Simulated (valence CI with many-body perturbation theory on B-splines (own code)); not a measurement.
## E1 line list for Fl101+

Method: configuration interaction combined with many-body perturbation theory (CI+MBPT): three valence electrons over a frozen Dirac-Fock core [Ne], a basis of 11 s, 11 p, 9 d, 7 f, 5 g, 2 h, 1 i functions for each j, with the one-electron correlation potential Σ1 (screened to all orders), the two-electron term Σ2, the three-electron term Σ3, Breit, model QED; selected single and double excitations, second order for the rest (own B-spline code, finite nucleus).

The last digits are not significant, and no measured levels were compared; by estimate large intervals hold to a few tenths of a per cent, small ones and those within an open d or f shell to about a per cent. The start configuration was taken from a lighter ion of the sequence.

Lines 151 to 200 of 237 in falling wavelength, among levels below 639.36 Ry, chosen from the strongest by gf and those to the six lowest levels. Wavelengths and rates use the calculated energies. Electric multipoles are in the length gauge, E1 and E2 with the static RPA response of the core. Weak lines are less certain than strong ones. Lines between different terms over intervals too small for the method are left out, as are lines whose strength nearly cancels. The highest levels of a list are the least certain.

Levels are named by their leading jj configuration (3d3/2^4 stands for four electrons in 3d with j = 3/2), which in mixed levels can hold well under half, so a name can repeat and another be missing. Letters in brackets count levels of one name in rising energy.

| λ vac (nm) | Upper | Lower | A (s⁻¹) | log gf | Branch % |
| --- | --- | --- | --- | --- | --- |
| 0.3311 | (3s 3p3/2 3d3/2) J=5/2 [b] | (3s 3p1/2 3p3/2) J=5/2 | 1.82e+14 | 0.25 | 62.9 |
| 0.3308 | (3s 3p1/2 3d3/2) J=1/2 | (3s 3p1/2^2) J=1/2 | 1.93e+14 | -0.20 | 100.0 |
| 0.3307 | (3s 3d3/2 3d5/2) J=5/2 [b] | (3s 3p1/2 3d5/2) J=3/2 | 9.85e+13 | -0.01 | 34.5 |
| 0.3305 | (3p1/2 3d3/2^2) J=1/2 | (3p1/2^2 3d3/2) J=3/2 | 1.47e+14 | -0.32 | 99.7 |
| 0.3304 | (3s 3d3/2 3d5/2) J=5/2 [a] | (3s 3p1/2 3d5/2) J=5/2 [a] | 1.31e+14 | 0.11 | 78.8 |
| 0.3303 | (3s 3d3/2 3d5/2) J=7/2 [b] | (3s 3p1/2 3d5/2) J=5/2 [b] | 2.03e+14 | 0.43 | 83.0 |
| 0.3303 | (3s 3d3/2^2) J=1/2 | (3s 3p1/2 3d3/2) J=3/2 [b] | 2.51e+14 | -0.08 | 52.8 |
| 0.3303 | (3s 3d3/2 3d5/2) J=5/2 [b] | (3s 3p1/2 3d5/2) J=5/2 [b] | 1.43e+14 | 0.15 | 50.0 |
| 0.3301 | (3p1/2 3d3/2^2) J=3/2 | (3p1/2^2 3d3/2) J=3/2 | 2.89e+14 | 0.28 | 99.7 |
| 0.3301 | (3p1/2 3p3/2 3d5/2) J=3/2 [b] | (3s 3p1/2 3d5/2) J=5/2 [a] | 2.73e+13 | -0.75 | 22.3 |
| 0.3300 | (3s 3p3/2 3d3/2) J=1/2 [a] | (3s 3p1/2 3p3/2) J=3/2 [a] | 1.38e+14 | -0.35 | 83.8 |
| 0.3298 | (3s 3d3/2 3d5/2) J=9/2 | (3s 3p1/2 3d5/2) J=7/2 | 2.56e+14 | 0.62 | 98.7 |
| 0.3297 | (3s 3p3/2 3d3/2) J=3/2 [a] | (3s 3p1/2 3p3/2) J=3/2 [a] | 2.46e+14 | 0.21 | 90.0 |
| 0.3294 | (3s 3d3/2 3d5/2) J=7/2 [a] | (3s 3p1/2 3d5/2) J=5/2 [a] | 5.40e+13 | -0.15 | 27.9 |
| 0.3293 | (3s 3d3/2 3d5/2) J=3/2 [b] | (3s 3p1/2 3d5/2) J=3/2 | 1.81e+14 | 0.07 | 62.8 |
| 0.3293 | (3s 3d3/2 3d5/2) J=3/2 [a] | (3s 3p1/2 3d5/2) J=5/2 [a] | 1.44e+14 | -0.03 | 91.9 |
| 0.3290 | (3s 3p3/2 3d3/2) J=3/2 [b] | (3s 3p1/2 3p3/2) J=3/2 [b] | 1.99e+14 | 0.11 | 47.2 |
| 0.3290 | (3p1/2 3p3/2^2) J=1/2 | (3s 3p1/2 3p3/2) J=3/2 [a] | 7.85e+12 | -1.59 | 4.2 |
| 0.3290 | (3s 3d3/2 3d5/2) J=3/2 [b] | (3s 3p1/2 3d5/2) J=5/2 [b] | 9.88e+13 | -0.19 | 34.2 |
| 0.3289 | (3p1/2 3p3/2 3d3/2) J=3/2 [b] | (3s 3p1/2 3d3/2) J=3/2 [a] | 1.69e+14 | 0.04 | 61.7 |
| 0.3286 | (3s 3d3/2 3d5/2) J=7/2 [b] | (3s 3p1/2 3d5/2) J=7/2 | 3.61e+13 | -0.33 | 14.7 |
| 0.3286 | (3s 3d3/2 3d5/2) J=5/2 [b] | (3s 3p1/2 3d5/2) J=7/2 | 1.63e+13 | -0.80 | 5.7 |
| 0.3286 | (3s 3p1/2 3d3/2) J=3/2 [b] | (3s 3p1/2^2) J=1/2 | 3.54e+14 | 0.36 | 100.0 |
| 0.3284 | (3s 3p3/2 3d3/2) J=1/2 [b] | (3s 3p1/2 3p3/2) J=1/2 | 2.32e+14 | -0.13 | 42.8 |
| 0.3284 | (3s^2 3d3/2) J=3/2 | (3s^2 3p1/2) J=1/2 | 3.52e+14 | 0.36 | 100.0 |
| 0.3284 | (3p1/2 3p3/2 3d3/2) J=3/2 [c] | (3p1/2^2 3p3/2) J=3/2 | 1.65e+14 | 0.03 | 39.7 |
| 0.3282 | (3s 3p3/2 3d3/2) J=5/2 [b] | (3s 3p1/2 3p3/2) J=3/2 [a] | 3.82e+13 | -0.43 | 13.2 |
| 0.3281 | (3s 3d3/2^2) J=1/2 | (3s 3p1/2 3d3/2) J=1/2 | 2.23e+14 | -0.14 | 46.7 |
| 0.3281 | (3s 3d3/2 3d5/2) J=1/2 | (3s 3p1/2 3d5/2) J=3/2 | 2.98e+14 | -0.02 | 98.0 |
| 0.3276 | (3s 3p3/2 3d3/2) J=5/2 [c] | (3s 3p1/2 3p3/2) J=3/2 [b] | 4.36e+13 | -0.38 | 8.6 |
| 0.3262 | (3s 3p3/2 3d3/2) J=1/2 [b] | (3s 3p1/2 3p3/2) J=3/2 [b] | 3.53e+12 | -1.95 | 0.7 |
| 0.3262 | (3s 3d3/2 3d5/2) J=5/2 [b] | (3s 3p1/2 3d5/2) J=5/2 [a] | 2.33e+13 | -0.65 | 8.2 |
| 0.3261 | (3s 3d3/2^2) J=5/2 | (3p1/2^2 3p3/2) J=3/2 | 9.72e+12 | -1.03 | 2.0 |
| 0.3261 | (3s 3d3/2^2) J=5/2 | (3s 3p1/2 3d3/2) J=5/2 | 1.35e+14 | 0.11 | 27.3 |
| 0.3253 | (3s 3p3/2 3d3/2) J=5/2 [c] | (3s 3p1/2 3p3/2) J=5/2 | 5.44e+13 | -0.29 | 10.7 |
| 0.3252 | (3p1/2 3p3/2 3d3/2) J=3/2 [c] | (3s 3p1/2 3d3/2) J=3/2 [a] | 4.06e+13 | -0.59 | 9.7 |
| 0.3240 | (3s 3p3/2 3d3/2) J=3/2 [b] | (3s 3p1/2 3p3/2) J=3/2 [a] | 8.39e+12 | -1.28 | 2.0 |
| 0.3226 | (3s 3p3/2 3d3/2) J=5/2 [c] | (3s 3p1/2 3p3/2) J=3/2 [a] | 2.51e+12 | -1.63 | 0.5 |
| 0.3212 | (3s 3p3/2 3d3/2) J=1/2 [b] | (3s 3p1/2 3p3/2) J=3/2 [a] | 1.79e+11 | -3.26 | 0.0 |
| 0.2887 | (3s 3p3/2 3d5/2) J=5/2 [a] | (3s 3p1/2 3p3/2) J=3/2 [b] | 3.61e+11 | -2.57 | 1.0 |
| 0.2872 | (3s 3p3/2 3d5/2) J=3/2 [a] | (3s 3p1/2 3p3/2) J=3/2 [b] | 6.72e+11 | -2.48 | 2.6 |
| 0.2869 | (3s 3p3/2 3d5/2) J=5/2 [a] | (3s 3p1/2 3p3/2) J=5/2 | 9.68e+11 | -2.14 | 2.7 |
| 0.2864 | (3p1/2 3p3/2 3d3/2) J=5/2 [a] | (3s^2 3p3/2) J=3/2 | 3.43e+10 | -3.60 | 0.0 |
| 0.2861 | (3s 3p3/2 3d5/2) J=7/2 [a] | (3s 3p1/2 3p3/2) J=5/2 | 5.98e+11 | -2.23 | 7.5 |
| 0.2857 | (3s 3p1/2 3d5/2) J=3/2 | (3s 3p1/2^2) J=1/2 | 2.53e+12 | -1.91 | 38.7 |
| 0.2854 | (3s 3p3/2 3d5/2) J=3/2 [a] | (3s 3p1/2 3p3/2) J=5/2 | 1.50e+10 | -4.13 | 0.1 |
| 0.2848 | (3s 3p3/2 3d5/2) J=5/2 [a] | (3s 3p1/2 3p3/2) J=3/2 [a] | 6.70e+09 | -4.31 | 0.0 |
| 0.2846 | (3s 3p3/2 3d5/2) J=1/2 | (3s 3p1/2 3p3/2) J=3/2 [b] | 6.68e+11 | -2.79 | 8.9 |
| 0.2839 | (3p1/2 3d3/2^2) J=5/2 | (3s 3p1/2 3p3/2) J=3/2 [b] | 2.15e+11 | -2.81 | 0.5 |
| 0.2837 | (3s 3p3/2 3d5/2) J=7/2 [b] | (3s 3p1/2 3p3/2) J=5/2 | 8.45e+11 | -2.09 | 0.4 |

Run time: the run behind this needed 1.7 min on one thread of Arm Neoverse V1. The host was shared with other jobs.
